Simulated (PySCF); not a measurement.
## Substituent chemical shifts

Parent skeleton `[SiH3:1][N:2]([SiH3:3])[SiH3:4]`; one hydrogen on atom 1 is replaced by X. Hydrogens on one atom are averaged.

Single conformer, no relativistic terms, in vacuum, equivalent nuclei averaged. Coordinates at the GFN2-xTB level; shielding tensors at PBE0/pcSseg-1 (GIAO); PySCF 2.14.

Chemical shifts δ = σref − σ; ²⁹Si and ¹H against TMS; ¹⁵N vs NH3, all at this level.

Parent (X = H): Si1 -42.9, N2 -8.1, Si3/Si4 -42.9, H(Si1) 4.82, H(Si3)/H(Si4) 4.82 ppm. Effects are Δδ = δ(X) − δ(H), positive for deshielding.

Known members:
| X | Si1 | N2 | Si3/Si4 | H(Si1) | H(Si3)/H(Si4) |
| --- | --- | --- | --- | --- | --- |
| CHCl2 | +24.9 | +8.4 | +1.9 | +0.05 | +0.14 |
| CH=NH | +0.8 | -11.7 | -3.9 | -0.02 | -0.05 |

Four more derivatives gave (Δδ, ppm):
| compound | Si1 | N2 | Si3/Si4 | H(Si1) | H(Si3)/H(Si4) |
| --- | --- | --- | --- | --- | --- |
| 1 | -14.9 | -16.1 | -13.2 | +0.14 | +0.05 |
| 2 | +24.6 | +7.0 | -0.2 | -0.05 | +0.10 |
| 3 | +16.9 | +6.7 | -8.9 | +0.36 | -0.06 |
| 4 | +10.1 | -4.2 | -9.0 | +0.54 | -0.06 |

**Question.** Their substituents are CCl3, CONH2, NHCHO, OC2H5. Which is which?

**Answer.** 1: X = CONH2 (NC(=O)[SiH2]N([SiH3])[SiH3]); 2: X = CCl3 ([SiH3]N([SiH3])[SiH2]C(Cl)(Cl)Cl); 3: X = OC2H5 (CCO[SiH2]N([SiH3])[SiH3]); 4: X = NHCHO (O=CN[SiH2]N([SiH3])[SiH3]).

Experimental scales use liquid or dissolved standards, which lie at an offset from isolated NH3 (liquid NH3: subtract about 20 ppm).

Run times: 7 timed runs behind this (PBE0/pcSseg-1 NMR shielding; inputs of 13 to 20 atoms) took 15 to 88 s of wall time each (median 68 s), on one thread of Arm Neoverse N1 (where recorded). Some hosts were shared with other jobs, which can slow a run.
